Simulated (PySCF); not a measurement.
## 29Si chemical shifts

Theoretical values (PySCF): geometry from GFN2-xTB, NMR shieldings at PBE0/pcSseg-1/GIAO. One conformer, one averaged value for each set of equivalent atoms, non-relativistic Hamiltonian, in vacuum.

Shieldings were converted by a linear fit to measured shifts: 29Si: δ = 279.94 − 0.822σ (rms 8.9 ppm, 72 shifts, 25.8 ppm with the 6 outliers that the fit left out vs TMS, solution or neat liquid). Occasional misses reach two or three times the rms, and more in compound classes unlike the fitted ones.

**Question.** Give the 29Si shifts of `C=CCN([SiH2]C#N)C(C)=O`, `CC(C)N[SiH2]N[SiH3]`, `CC(=O)[SiH2]NC/C=C\C#N`, `COC[Si@@H]([SiH3])CCF`, `FC[SiH2][Si@@H](F)S[SiH3]`, `C=C(C#N)CN[SiH2]C(C)=O`.

**Answer.** 
| compound | environment | δ (ppm) |
| --- | --- | --- |
| C=CCN([SiH2]C#N)C(C)=O | silicon bonded to C, N, 2 H | -75.1 |
| [CH3:1][CH:2]([CH3:3])[NH:4][SiH2:5][NH:6][SiH3:7] | Si5: silicon bonded to 2 N, 2 H | -35.7 |
| [CH3:1][CH:2]([CH3:3])[NH:4][SiH2:5][NH:6][SiH3:7] | Si7: silicon bonded to N, 3 H | -56.1 |
| CC(=O)[SiH2]NC/C=C\C#N | silicon bonded to C, N, 2 H | -59.6 |
| [CH3:1][O:2][CH2:3][Si@@H:4]([SiH3:5])[CH2:6][CH2:7][F:8] | Si4: silicon bonded to 2 C, Si, H | -47.5 |
| [CH3:1][O:2][CH2:3][Si@@H:4]([SiH3:5])[CH2:6][CH2:7][F:8] | Si5: silicon bonded to Si, 3 H | -103.4 |
| [F:1][CH2:2][SiH2:3][Si@@H:4]([F:5])[S:6][SiH3:7] | Si4: silicon bonded to F, S, Si, H | 19.5 |
| [F:1][CH2:2][SiH2:3][Si@@H:4]([F:5])[S:6][SiH3:7] | Si7: silicon bonded to S, 3 H | -54.9 |
| [F:1][CH2:2][SiH2:3][Si@@H:4]([F:5])[S:6][SiH3:7] | Si3: silicon bonded to C, Si, 2 H | -68.5 |
| C=C(C#N)CN[SiH2]C(C)=O | silicon bonded to C, N, 2 H | -59.1 |

Cost: 6 timed runs behind this (PBE0/pcSseg-1 NMR shielding; inputs of 15 to 21 atoms) took 43 s to 1.9 min of wall time each (median 59 s), on one thread of Arm Neoverse N1 or Arm Neoverse V2. The hosts were shared with other jobs.
